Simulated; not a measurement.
Results of a calculation; reference values are marked as such.
Exchange energies: the exact (Fock) value of the Kohn-Sham orbitals and density-functional approximations, in hartree. Species: No [Rn] 5f14 7s2; Ce4+ [Xe]; Ti4+ [Ar]; Ac+ [Rn] 7s2. Code: a radial shooting solver on a logarithmic mesh with Libxc functionals. Model: non-relativistic Kohn-Sham, LDA (Slater exchange, Perdew-Wang correlation), spin-polarised, spherical densities, point nucleus. Every spin shell is full or empty, so the densities are truly spherical. Functionals are evaluated on that one density, not self-consistently.

functional        No      Ce4+      Ti4+       Ac+
exact       -511.608  -198.490  -39.6180  -408.090
LDA          -494.47   -189.38   -36.740   -393.15
WC           -508.99   -196.90   -39.054   -405.54
AM05         -495.26   -189.97   -37.069   -393.86
SOGGA        -503.51   -194.19   -38.320   -400.90
G96          -514.28   -199.25   -39.679   -409.88
SCAN         -511.74   -198.75   -39.737   -408.09
r2SCAN       -510.56   -198.20   -39.619   -407.10
MVS          -511.88   -198.58   -39.548   -408.14

Timing: 4 timed runs behind this took 0.18 to 0.57 s of wall time each, on one thread (processor not recorded).
